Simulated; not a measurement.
Computed with an electronic-structure code on PBE0-D4/def2-TZVP structures; ΔE is electronic, products minus reactants. CCSD(T)/CBS adds triple-zeta CCSD(T) − MP2 to the extrapolated MP2 energy (def2 sets, frozen cores). This one scheme is used for every species. DFT in def2-TZVPP. For Se outer-core shells are correlated without core-valence functions, which leaves a few kJ/mol of doubt a bond. Scalar relativity is left out up to krypton. One conformer a species, not always the lowest.

`CB[Se]C` + `C[SeH]` → `C[Se][Se]C` + `BC`  (ligand exchange at the Se–B bond)

| level | ΔE (kJ/mol) |
| --- | --- |
| r2SCANh-D4 | 75.8 |
| BHLYP-D4 | 65.0 |
| PBE-QIDH | 79.1 |
| r2SCAN0 | 76.7 |

Problem. What does CCSD(T)/CBS give? (Best estimate.)

Solution. Computed: +76.0 kJ/mol. The listed levels differ from it by -0.2, -11.0, 3.1, 0.7 kJ/mol.

Largest T1 diagnostic among the species: 0.012.

The D4 term adds −3.5 kJ/mol with B3LYP and −2.0 kJ/mol with PBE0; it sums over pairs of atoms, weighted by their polarisabilities, and B3LYP, whose exchange is more repulsive, gets the larger term. In def2-TZVPP, CCSD(T) changes the Hartree–Fock value by +16.3 kJ/mol (the triples alone add +1.2 kJ/mol) and MP2 changes it by +14.8 kJ/mol. From BLYP to BHLYP (50 % exact exchange), in def2-TZVPP and without D4, ΔE moves by +3.6 kJ/mol.

CCSD(T)/CBS has its own doubt, a few kJ/mol and more with outer-core shells, so smaller differences from it don't rank the levels.

B3LYP here is the variant with VWN-RPA as its local correlation; programs differ in this.

Wall-clock times of runs on species here (6 to 11 atoms): PBE0-D4/def2-TZVPP single point (4 runs), 1.3 to 2.3 s each; r2SCANh-D4/def2-TZVPP single point (4 runs), 2.1 to 4 s each; PBE0-D4/def2-TZVP relaxation (4 runs), 9.5 to 50 s each; PBE0-D4/def2-TZVP vibrational analysis (4 runs), 38 s to 2.1 min each. They ran on 2 to 4 threads of Intel Xeon Platinum 8375C or Intel Xeon Platinum 8488C (where recorded). Some hosts were shared, so the times are rough. The program was a development build.
